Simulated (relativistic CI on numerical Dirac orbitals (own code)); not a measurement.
**Sensitivity of the levels of Es³⁹⁺ to α and to the nuclear radius**

Computed by Dirac-Coulomb-Breit CI, KLI orbitals optimised for each configuration, derivatives by finite differences, unscaled Slater integrals, QED left out (own radial code, finite nucleus).

CI space (outside the closed core [Kr] 4d10): 4f14, 4f13 5s, 4f12 5s2, 4f13 5p, 4f12 5s 5p, 4f13 5d, 4f12 5p2, 4f12 5s 5d. Levels of other configurations are missing.

With x = (α/α₀)² − 1 an excitation energy changes as ω = ω₀ + qx; K = 2q/ω₀ is the relative enhancement. Terms are leading LS components, so labels can repeat. The field-shift factor is F = δν/δ⟨r²⟩ for the transition from the lowest level.

Lowest level 4f14 1S_0.

| Level | ω₀ (cm⁻¹) | q (cm⁻¹) | K | F (GHz/fm²) |
| --- | --- | --- | --- | --- |
| 4f13 5s 3F°_4 | 1979111 | -2.232e+06 | -2.26 | 8470 |
| 4f13 5s 1F°_3 | 1987505 | -2.228e+06 | -2.24 | 8460 |
| 4f13 5s 3F°_2 | 2125543 | -2.097e+06 | -1.97 | 8500 |
| 4f13 5s 3F°_3 | 2131950 | -2.094e+06 | -1.96 | 8480 |
| 4f13 5p 3D_3 | 2667315 | -2.046e+06 | -1.53 | 1350 |
| 4f13 5p 3G_4 | 2671824 | -2.045e+06 | -1.53 | 1350 |
| 4f13 5p 3G_3 | 2813248 | -1.913e+06 | -1.36 | 1380 |
| 4f13 5p 3F_2 | 2825656 | -1.906e+06 | -1.35 | 1370 |
| 4f13 5p 3G_5 | 3659314 | -557000 | -0.304 | 216 |
| 4f13 5p 1D_2 | 3664288 | -554600 | -0.303 | 217 |
| 4f13 5p 1F_3 | 3676044 | -556600 | -0.303 | 218 |
| 4f13 5p 3F_4 | 3688633 | -555200 | -0.301 | 217 |
| 4f13 5p 3D_1 | 3793690 | -421800 | -0.222 | 240 |
| 4f13 5p 3G_4 | 3811848 | -421700 | -0.221 | 240 |
| 4f13 5p 3F_2 | 3822589 | -422200 | -0.221 | 241 |
| 4f13 5p 3F_3 | 3832686 | -420900 | -0.22 | 241 |
| 4f12 5s2 3H_6 | 4040313 | -4.497e+06 | -2.23 | 17000 |
| 4f12 5s2 3F_4 | 4055693 | -4.499e+06 | -2.22 | 17000 |
| 4f12 5s2 1D_2 | 4108673 | -4.494e+06 | -2.19 | 17000 |
| 4f12 5s2 3H_5 | 4180718 | -4.363e+06 | -2.09 | 17000 |
| 4f12 5s2 3P_0 | 4195060 | -4.485e+06 | -2.14 | 17000 |
| 4f12 5s2 1G_4 | 4198981 | -4.362e+06 | -2.08 | 17000 |
| 4f12 5s2 3F_3 | 4203626 | -4.362e+06 | -2.08 | 17000 |

At this charge energies of transitions that change n are usually good to better than 1 %, and those within a shell (Δn = 0) to a few per cent.
